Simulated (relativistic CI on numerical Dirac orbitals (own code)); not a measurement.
**Inner-shell lines of Sc XIX**

Calculated at this level of theory: Dirac-Coulomb-Breit CI, orbitals from a KLI potential per configuration, QED by a radiative potential, valence Slater integrals scaled by 0.9 (own radial code, finite nucleus).

CI space: 1s2 2s, 1s 2s 2p, 1s 2s 3p, 1s 2p2, 1s 2p 3p, 1s2 2p. Levels of other configurations are missing.

The table holds the strongest lines. The upper levels have an inner-shell vacancy. Auger decay, open to those above the ionisation limit, is not computed, and radiative decays to configurations outside the model are missing too. Absolute energies can be off by a few tenths of a per cent, so close lines can change order. LS names give the leading component, which can be well under half, for lower levels too. Brackets number the levels in order of energy.

```csv
E (eV),Upper,Lower,A (s⁻¹),gA (s⁻¹)
4253.7,1s 2s 2p 4P°_3/2 [5],1s2 2s 2S_1/2 [1],2.57e+12,1.03e+13
4256.3,1s 2p2 4P_5/2 [13],1s2 2p 2P°_3/2 [3],5.02e+12,3.01e+13
4271.8,1s 2p2 2D_3/2 [14],1s2 2p 2P°_3/2 [3],7.79e+12,3.12e+13
4273.0,1s 2p2 2D_5/2 [15],1s2 2p 2P°_3/2 [3],1.02e+14,6.13e+14
4273.4,1s 2p2 2P_1/2 [16],1s2 2p 2P°_3/2 [3],6.91e+13,1.38e+14
4278.1,1s 2p2 2D_3/2 [14],1s2 2p 2P°_1/2 [2],1.34e+14,5.38e+14
4279.7,1s 2p2 2P_1/2 [16],1s2 2p 2P°_1/2 [2],2.48e+14,4.95e+14
4280.6,1s 2p2 2P_3/2 [17],1s2 2p 2P°_3/2 [3],2.83e+14,1.13e+15
4280.7,1s 2s 2p 2P°_1/2 [7],1s2 2s 2S_1/2 [1],1.68e+14,3.36e+14
4284.0,1s 2s 2p 2P°_3/2 [8],1s2 2s 2S_1/2 [1],2.07e+14,8.29e+14
4286.9,1s 2p2 2P_3/2 [17],1s2 2p 2P°_1/2 [2],9.21e+12,3.68e+13
4289.7,1s 2p2 2S_1/2 [18],1s2 2p 2P°_3/2 [3],1.15e+14,2.30e+14
4295.2,1s 2s 2p 2P°_1/2 [10],1s2 2s 2S_1/2 [1],4.32e+13,8.63e+13
4296.0,1s 2p2 2S_1/2 [18],1s2 2p 2P°_1/2 [2],5.89e+12,1.18e+13
4977.1,1s 2p 3p 4S_3/2 [29],1s2 2p 2P°_3/2 [3],3.60e+12,1.44e+13
4981.2,1s 2p 3p 2P_3/2 [33],1s2 2p 2P°_3/2 [3],3.56e+12,1.42e+13
4983.4,1s 2p 3p 4S_3/2 [29],1s2 2p 2P°_1/2 [2],2.97e+12,1.19e+13
4984.4,1s 2p 3p 4P_5/2 [35],1s2 2p 2P°_3/2 [3],1.90e+12,1.14e+13
4984.8,1s 2p 3p 2D_3/2 [36],1s2 2p 2P°_3/2 [3],1.60e+13,6.41e+13
4985.0,1s 2p 3p 2P_1/2 [30],1s2 2p 2P°_1/2 [2],2.13e+13,4.26e+13
4986.4,1s 2p 3p 4P_1/2 [31],1s2 2p 2P°_1/2 [2],6.51e+12,1.30e+13
4987.4,1s 2p 3p 2P_3/2 [33],1s2 2p 2P°_1/2 [2],2.01e+13,8.03e+13
4989.4,1s 2p 3p 2D_5/2 [37],1s2 2p 2P°_3/2 [3],3.93e+13,2.36e+14
4991.1,1s 2p 3p 2D_3/2 [36],1s2 2p 2P°_1/2 [2],1.96e+13,7.86e+13
4991.5,1s 2p 3p 2S_1/2 [38],1s2 2p 2P°_3/2 [3],2.84e+13,5.69e+13
4997.4,1s 2p 3p 2D_3/2 [39],1s2 2p 2P°_3/2 [3],4.82e+12,1.93e+13
4997.8,1s 2p 3p 2S_1/2 [38],1s2 2p 2P°_1/2 [2],1.38e+13,2.76e+13
4997.9,1s 2p 3p 2D_5/2 [40],1s2 2p 2P°_3/2 [3],5.98e+12,3.59e+13
4998.1,1s 2p 3p 2P_1/2 [41],1s2 2p 2P°_3/2 [3],1.74e+13,3.48e+13
5000.7,1s 2p 3p 2P_3/2 [42],1s2 2p 2P°_3/2 [3],2.00e+13,7.99e+13
5000.9,1s 2s 3p 2P°_3/2 [22],1s2 2s 2S_1/2 [1],3.74e+13,1.50e+14
5001.6,1s 2s 3p 2P°_1/2 [23],1s2 2s 2S_1/2 [1],3.86e+13,7.72e+13
5004.4,1s 2p 3p 2P_1/2 [41],1s2 2p 2P°_1/2 [2],5.82e+12,1.16e+13
5018.4,1s 2s 3p 2P°_1/2 [26],1s2 2s 2S_1/2 [1],1.55e+13,3.09e+13
5020.5,1s 2s 3p 2P°_3/2 [28],1s2 2s 2S_1/2 [1],1.54e+13,6.17e+13
```

The calculation behind this took 0.23 s of wall time on one thread (processor not recorded).
